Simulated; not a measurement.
The numbers below are computed, except where a source is named.
Rn VII, 80 electrons, occupied as [Hg].

Level of theory: scalar-relativistic Kohn-Sham, PBE, spin-unpolarised, spherical densities, finite nucleus; Fermi nuclear charge, rms radius 5.6915 fm (a radial shooting solver on a logarithmic mesh with Libxc functionals).

Energy parts (eV):
total: -640544.86
kinetic: 733999.18
electron-nucleus: -1600943.85
Hartree: 237752.59
exchange-correlation: -11352.78

Orbitals (lengths in bohr, moments of r in powers of bohr; <r^-3> diverges for s and p1/2):
orbital	occ.	eigenvalue (eV)	<r^-3>
1s	2	-98623.93	-
2s	2	-18019.44	-
2p	6	-15297.44	35850
3s	2	-4473.159	-
3p	6	-3703.023	8469
3d	10	-2963.354	995.2
4s	2	-1120.341	-
4p	6	-868.0306	2141
4d	10	-590.2822	225.5
4f	14	-287.5758	48.04
5s	2	-271.6179	-
5p	6	-197.7580	448.6
5d	10	-115.4476	35.69
6s	2	-85.1352	-

The highest occupied level is 6s at -85.135 eV. The density falls to 0.001 e/bohr^3 at r = 2.98 bohr. Summed over all electrons, <r^2> = 31.71 bohr^2, which gives a Langevin (diamagnetic) susceptibility term of -25.1 x 10^-6 cm^3/mol. The electron density at the nucleus is 4.094e+06 e/bohr^3 (large components only).

Run time: the run behind this took 1.6 s of wall time on one thread (processor not recorded).
